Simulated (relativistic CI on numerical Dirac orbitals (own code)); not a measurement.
**Pa3+: O4,5 absorption edge**

Computed with this model: Dirac-Coulomb-Breit CI, KLI orbitals optimised for each configuration, model QED (radiative potential, 1s self-energy scaled to tabulated hydrogen-like ionisation energies), valence Slater integrals scaled by 0.8, multiplet model of core-to-valence dipole absorption; configurations [Rn] 5f2 → [Xe] 4f14 5d9 5f3 6s2 6p6; 80 K; Lorentzian 1 eV and Gaussian 0.3 eV FWHM. Energies are those of the free ion, without screening or charge transfer. The branching ratio is the share of the lower-energy edge in the whole absorption, uncertain by about 0.02 where the edges overlap. S is read from ⟨S²⟩ = S(S + 1).

Field parameters in Wybourne normalisation; cubic f-shell fields have B⁴₄ = √(5/14) B⁴₀ and B⁶₄ = −√(7/2) B⁶₀. The field is a parameter set, without covalency.

Computed curve for free ion, scaled to 100 at the maximum (points under 2 are left out and the grid is thinned):

(Energy (eV), Intensity): (92.50, 2.3), (93.00, 3.4), (93.75, 7.3), (94.25, 9.3), (94.75, 9.7), (95.50, 8.8), (96.00, 8.3), (96.50, 8.2), (97.25, 3.6), (97.75, 2.7), (98.25, 2.5), (99.00, 3.1), (99.50, 3.9), (100.00, 4.6), (100.75, 6.9), (101.25, 10.6), (101.75, 17.0), (102.50, 50.3), (103.00, 68.4), (103.50, 39.5), (104.25, 13.0), (104.75, 8.8), (105.25, 7.7), (106.00, 11.3), (106.50, 12.3), (107.00, 10.1), (107.75, 13.3), (108.25, 21.7), (108.75, 45.9), (109.50, 100.0), (110.00, 75.2), (110.50, 64.6), (111.25, 77.1), (111.75, 34.5), (112.25, 17.0), (113.00, 7.9), (113.50, 5.4), (114.00, 3.9), (114.75, 2.7), (115.25, 2.2)

The ground state has S = 0.94, and the centroid lies at 106.82 eV.
